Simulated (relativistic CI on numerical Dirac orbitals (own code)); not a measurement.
Radial Dirac CI calculation of Ca XIV.

Command:

```sh
python run_levels.py task.json out
```

Input:

```
atom Ca  Z=20  charge=13  electrons=7
nucleus A=40  rms_radius_fm=3.4776
hamiltonian dirac-coulomb  breit=on  qed=on  c_scale=1
orbitals kli  potential=per-configuration
slater_scale 1
correlation none
mixing on
grid step=0.0125 r_max=7.3
scf mixing=2.5 start=green max_iterations=91 tolerance=2e-08 node_fill=0.05
configurations
  [He] 2s2 2p3
  [He] 2s 2p4
  [He] 2p5
end
```

Output:

```
SCF 1: [He] 2s2 2p3
 iter      energy (Ha)   residual   last orbital (Ha)
    1      -566.450471   1.76e+00    -39.99350
    2      -551.579393   3.78e+00    -17.07562
    3      -570.187799   6.52e-02    -30.08371
    4      -570.197506   2.04e-02    -29.91113
    5      -570.197666   2.93e-03    -29.78161
    6      -570.197676   2.03e-04    -29.79691
    7      -570.197676   1.94e-05    -29.79601
    8      -570.197676   3.37e-07    -29.79589
    9      -570.197676   2.46e-07    -29.79590
   10      -570.197676   3.80e-09    -29.79590
SCF 2: [He] 2s 2p4
 iter      energy (Ha)   residual   last orbital (Ha)
    1      -563.397638   1.83e+00    -39.99350
    2      -545.848992   4.02e+00    -16.19851
    3      -567.598022   7.87e-02    -29.81466
    4      -567.611656   3.68e-02    -29.60706
    5      -567.613014   2.33e-03    -29.41345
    6      -567.613024   7.94e-05    -29.42397
    7      -567.613024   2.08e-05    -29.42425
    8      -567.613024   1.97e-07    -29.42435
    9      -567.613024   1.19e-07    -29.42435
   10      -567.613024   5.85e-09    -29.42435
SCF 3: [He] 2p5
 iter      energy (Ha)   residual   last orbital (Ha)
    1      -559.755201   1.89e+00    -39.99350
    2      -537.561282   4.28e+00    -15.57667
    3      -564.501402   9.46e-02    -29.58565
    4      -564.521682   5.24e-02    -29.31879
    5      -564.524894   8.76e-04    -29.06337
    6      -564.524895   2.60e-04    -29.06413
    7      -564.524897   6.61e-06    -29.06562
    8      -564.524897   8.05e-08    -29.06559
    9      -564.524897   1.44e-07    -29.06559
   10      -564.524897   1.82e-09    -29.06559
orbital energies (Ha): 1s -166.0816  2s -32.2048  2p1/2 -29.9627  2p3/2 -29.7959
configuration averages (Ha): Dirac-Coulomb, Breit, QED
  2s2 2p3                       -570.197676    0.152617    0.126488
  2s 2p4                        -567.613024    0.154372    0.120415
  2p5                           -564.524897    0.157206    0.114418
levels: no., configuration, term, J, E (cm-1), weight
   1 2s2 2p3                4S*  3/2              0.0  0.98
   2 2s2 2p3                2D*  3/2         109168.4  0.87
   3 2s2 2p3                2D*  5/2         117232.6  1.00
   4 2s2 2p3                2P*  1/2         171971.9  0.98
   5 2s2 2p3                2P*  3/2         183356.6  0.84
   6 2s 2p4                 4P   5/2         515002.4  0.99
   7 2s 2p4                 4P   3/2         535023.7  1.00
   8 2s 2p4                 4P   1/2         544305.9  0.99
   9 2s 2p4                 2D   3/2         721612.6  0.99
  10 2s 2p4                 2D   5/2         723207.4  0.99
  11 2s 2p4                 2S   1/2         834949.5  0.92
  12 2s 2p4                 2P   3/2         877055.1  0.99
  13 2s 2p4                 2P   1/2         903560.0  0.92
  14 2p5                    2P*  3/2        1374459.8  0.98
lowest total energy -570.456280 Ha
end: converged
```

Against the reference input this run has: SCF mixing 2.5. The reference run ends at -570.456280 Ha with Breit and QED terms. The iteration limit was 91 against 150. The change (SCF mixing 2.5) leaves the energy and the levels as they were.

Run time about 0.055 s of CPU on one thread of Intel Xeon Platinum 8488C (shared host).
